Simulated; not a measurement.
Reactions of C₂H₉OPSi, SMILES `CCO[SiH2]P`.

Isolated molecules relaxed with PBE0-D4/def2-TZVP; ΔE leaves out vibrations. CBS: MP2 limit from def2 TZ/QZ plus the TZ coupled-cluster correction, frozen cores. This one scheme is used for every species. DFT in def2-TZVPP. B3LYP here is the variant with VWN-RPA as its local correlation; programs differ in this. For Br outer-core shells are correlated without core-valence functions, which leaves a few kJ/mol of doubt a bond. Scalar relativity is left out up to krypton. Each species was taken in one conformer, which may not be the lowest. Close contacts that the SMILES don't draw, and that count in the energies: H···Al 1.98 Å in `[PH2][Al]1[BH][CH2]1`.

```tsv
reaction	CCSD(T)/CBS(def2) (kJ/mol)
`CCO[SiH2]P` + NH₃ → `CCO[SiH2]N` + PH₃	-44
`CCO[SiH2]P` → `CC[SiH2]PO`	41
`CCO[SiH2]P` + CH₃OH → `CCO[SiH2]OC` + PH₃	-93
`CCO[SiH2]P` + `CSCN` → `NCSP` + `CCO[SiH2]C`	?
`CCO[SiH2]P` + `CBCC` → `CC[SiH2]P` + `CBOCC`	-56
`CCO[SiH2]P` + H₂ → `CO[SiH2]P` + CH₄	-54
`CCO[SiH2]P` + `CB(O)Br` → `COB(C)Br` + `CO[SiH2]P`	66
`CCO[SiH2]P` + `CNC` → `CN(C)P` + `CCO[SiH3]`	38
`CCO[SiH2]P` + `[NH2][ZnH]` → `P[NH][ZnH]` + `CCO[SiH3]`	?
`CCO[SiH2]P` + `[NH2][Al]1[BH][CH2]1` → `[PH2][Al]1[BH][CH2]1` + `CCO[SiH2]N`	?
```

Task: Fill in the missing values. (An estimate is asked.)

Result: the program gave: `CCO[SiH2]P` + `CSCN` → `NCSP` + `CCO[SiH2]C`: -42.4 kJ/mol; `CCO[SiH2]P` + `[NH2][ZnH]` → `P[NH][ZnH]` + `CCO[SiH3]`: +37.6 kJ/mol; `CCO[SiH2]P` + `[NH2][Al]1[BH][CH2]1` → `[PH2][Al]1[BH][CH2]1` + `CCO[SiH2]N`: -19.2 kJ/mol.

Largest T1 diagnostic: 0.016, for `[NH2][ZnH]`.

Wall times of runs on species here (2 to 16 atoms): PBE0-D4/def2-TZVPP single point (25 runs), 0.05 to 6.5 s each on 2 to 4 threads, plus one NVIDIA H100 GPU for 2 of the runs; PBE0-D4/def2-TZVP vibrational analysis (20 runs), 0.15 s to 5.1 min each on 2 to 4 threads, plus one NVIDIA H100 GPU for one of the runs. They ran on various AMD EPYC, Arm Neoverse and Intel Xeon processors (where recorded). Some hosts and some GPUs were shared with other jobs. The program was a development build.
